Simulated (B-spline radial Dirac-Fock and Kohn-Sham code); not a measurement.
Atomic protactinium: differential elastic cross section for electrons at 500 eV

Method: relativistic (Dirac) partial waves in the static field of the Dirac-Fock atom with Furness-McCarthy exchange, without polarisation or absorption potentials. Computed with an atomic code on a B-spline grid.

```tsv
θ (°)	dσ/dΩ (Å²/sr)	Sherman function
0	96.4	0.000
1	93.0	0.000
2	83.7	0.000
3	70.7	0.000
5	43.6	0.000
7	24.2	0.001
10	10.4	0.004
15	3.79	0.011
20	1.94	0.013
25	1.05	0.003
30	0.490	-0.031
40	0.154	-0.092
50	0.298	0.060
60	0.231	0.138
70	0.0326	0.417
80	0.0331	-0.378
90	0.160	-0.136
100	0.157	-0.092
110	0.0403	-0.130
120	0.00920	-0.315
130	0.0735	-0.060
140	0.0763	-0.058
150	0.0119	-0.195
160	0.0514	-0.007
170	0.228	0.001
180	0.335	0.000
```

The total elastic cross section is 6.06 Å², the first transport cross section 1.17 Å² and the second, weighted with (3/2) sin²θ, 1.62 Å². The mean deflection is ⟨1 − cos θ⟩ = 0.194, and 8.4 % of the collisions scatter beyond 90°.

On this grid of angles the cross section has minima near 40°, 70°, 120°, 150°, from interference among the few low partial waves with large phase shifts.
